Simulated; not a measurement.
Reactions of CH₆ClFSi₂, SMILES `C[SiH](F)[SiH2]Cl`.

Isolated molecules relaxed with PBE0-D4/def2-TZVP; ΔE leaves out vibrations. CBS: MP2 limit from def2 TZ/QZ plus the TZ coupled-cluster correction, frozen cores. This one scheme is used for every species. Elements past krypton have def2 core potentials. For Ge, Sb outer-core shells are correlated without core-valence functions, which leaves a few kJ/mol of doubt a bond. Scalar relativity is left out up to krypton. One conformer a species, not always the lowest.

| reaction | CCSD(T)/CBS(def2) (kJ/mol) |
| --- | --- |
| `C[SiH](F)[SiH2]Cl` + CH₃NH₂ → `CN[SiH2]Cl` + `C[SiH2]F` | -78 |
| `C[SiH](F)[SiH2]Cl` → `FC[SiH]([SiH3])Cl` | 242 |
| `C[SiH](F)[SiH2]Cl` + H₂ → `[SiH3]Cl` + `C[SiH2]F` | ? |
| `C[SiH](F)[SiH2]Cl` + `CC#CNC` → `CN[SiH](C)F` + `CC#C[SiH2]Cl` | ? |
| `C[SiH](F)[SiH2]Cl` + CH₄ → `C[SiH](C)[SiH2]Cl` + H–F | 132 |
| `C[SiH](F)[SiH2]Cl` + `N=C=O` → `C[SiH](F)N=C=O` + `[SiH3]Cl` | -119 |
| `C[SiH](F)[SiH2]Cl` + `S[CH2][SbH2]` → `C[SiH](F)CS` + `Cl[SiH2][SbH2]` | -76 |
| `C[SiH](F)[SiH2]Cl` + `BCC[SiH3]` → `BC[SiH](C)F` + `[SiH3]C[SiH2]Cl` | -103 |
| `C[SiH](F)[SiH2]Cl` + `PBS` → `P[SiH2]Cl` + `C[SiH](F)BS` | 6 |
| `C[SiH](F)[SiH2]Cl` + `[OH][Ge][SH]` → `C[SiH](F)[SiH2]S` + `[OH][Ge][Cl]` | ? |

Problem. Fill in the missing values. (Best estimate.)

Solution. The calculation gave: `C[SiH](F)[SiH2]Cl` + H₂ → `[SiH3]Cl` + `C[SiH2]F`: -28.4 kJ/mol; `C[SiH](F)[SiH2]Cl` + `CC#CNC` → `CN[SiH](C)F` + `CC#C[SiH2]Cl`: -184.0 kJ/mol; `C[SiH](F)[SiH2]Cl` + `[OH][Ge][SH]` → `C[SiH](F)[SiH2]S` + `[OH][Ge][Cl]`: +2.6 kJ/mol.

Largest T1 diagnostic: 0.018, for `N=C=O`.

Wall times of runs on species here (2 to 14 atoms): PBE0-D4/def2-TZVP relaxation (27 runs), 0.15 to 67 s each on 2 to 4 threads, plus one NVIDIA H100 GPU for one of the runs; PBE0-D4/def2-TZVP vibrational analysis (19 runs), 0.15 s to 3.5 min each on 2 to 4 threads. They ran on various AMD EPYC, Arm Neoverse and Intel Xeon processors (where recorded). Some hosts and some GPUs were shared, and the program was a development build.
